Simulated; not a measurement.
Species: CH₈ClNSi₂, net charge 0, singlet state. SMILES: C[SiH](Cl)N[SiH3]

Atoms: Si1, C2, Cl3, N4, Si5, H6, H7, H8, H9, H10, H11, H12, H13. Bonds: Si1-C2, Si1-Cl3, Si1-N4, Si1-H6, C2-H7, C2-H8, C2-H9, N4-Si5, N4-H10, Si5-H11, Si5-H12, Si5-H13.

Optimised bond lengths (Å) and angles (degrees) at several levels: HF/def2-TZVP with the program; SVWN5/def2-TZVP with the program; PBE/def2-TZVP with the program; r2SCAN/def2-TZVP with the program; B3LYP-D3(BJ)/def2-TZVP with the program; PBE0/def2-TZVP with the program; wB97X-V/def2-TZVP with the program.

| coordinate | HF/def2-TZVP | SVWN5/def2-TZVP | PBE/def2-TZVP | r2SCAN/def2-TZVP | B3LYP-D3(BJ)/def2-TZVP | PBE0/def2-TZVP | wB97X-V/def2-TZVP |
|---|---|---|---|---|---|---|---|
| Si1-C2 | 1.860 | 1.839 | 1.865 | 1.853 | 1.857 | 1.853 | 1.856 |
| Si1-Cl3 | 2.082 | 2.068 | 2.093 | 2.079 | 2.088 | 2.076 | 2.075 |
| Si1-N4 | 1.707 | 1.711 | 1.730 | 1.717 | 1.717 | 1.716 | 1.717 |
| Si1-H6 | 1.469 | 1.492 | 1.492 | 1.481 | 1.476 | 1.482 | 1.480 |
| C2-H7 | 1.086 | 1.102 | 1.100 | 1.093 | 1.092 | 1.093 | 1.094 |
| C2-H8 | 1.085 | 1.101 | 1.099 | 1.092 | 1.091 | 1.092 | 1.094 |
| N4-Si5 | 1.725 | 1.726 | 1.746 | 1.733 | 1.735 | 1.732 | 1.735 |
| N4-H10 | 1.000 | 1.022 | 1.021 | 1.013 | 1.012 | 1.012 | 1.013 |
| C2-Si1-Cl3 | 107.1 | 106.8 | 107.2 | 107.0 | 106.9 | 107.1 | 106.8 |
| C2-Si1-N4 | 113.0 | 111.6 | 112.1 | 112.2 | 112.1 | 112.3 | 112.3 |
| C2-Si1-H6 | 112.3 | 113.6 | 113.0 | 112.9 | 113.0 | 112.9 | 113.0 |
| Cl3-Si1-N4 | 111.4 | 111.8 | 112.2 | 111.8 | 111.5 | 111.9 | 111.5 |
| Cl3-Si1-H6 | 105.3 | 105.5 | 105.3 | 105.7 | 105.7 | 105.3 | 105.8 |
